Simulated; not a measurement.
The numbers below are computed, except where a source is named.
Neutral astatine, 85 electrons, occupied as [Hg] 6p(up 2.875, down 2.125) (fractional occupations, a model configuration). Code: a radial shooting solver on a logarithmic mesh with Libxc functionals. Model: scalar-relativistic Kohn-Sham, BLYP, spin-polarised, spherical densities, finite nucleus; Fermi nuclear charge, rms radius 5.5391 fm.

Unscreened Slater integrals over Kohn-Sham orbitals (eV). They are taken over the spin-up orbitals.

integral    value
F0(6p,6p)  9.3353
F2(6p,6p)  4.9707
F0(6p,6s)  10.547
G1(6p,6s)  6.2790
F0(6p,5d)  11.697
F2(6p,5d)  3.4919
G1(6p,5d)  1.1929
G3(6p,5d)  1.0433
F0(6s,6s)  12.554
F0(6s,5d)  14.938
G2(6s,5d)  2.8623
F0(5d,5d)  21.827
F2(5d,5d)  11.484
F4(5d,5d)  7.7236

Derived for the open shells (J is the average intra-shell exchange parameter used in DFT+U). 6p: J = F2/5 = 0.9941 eV.

Time and hardware: the calculation behind this needed 0.32 s (wall time) on one thread (processor not recorded).
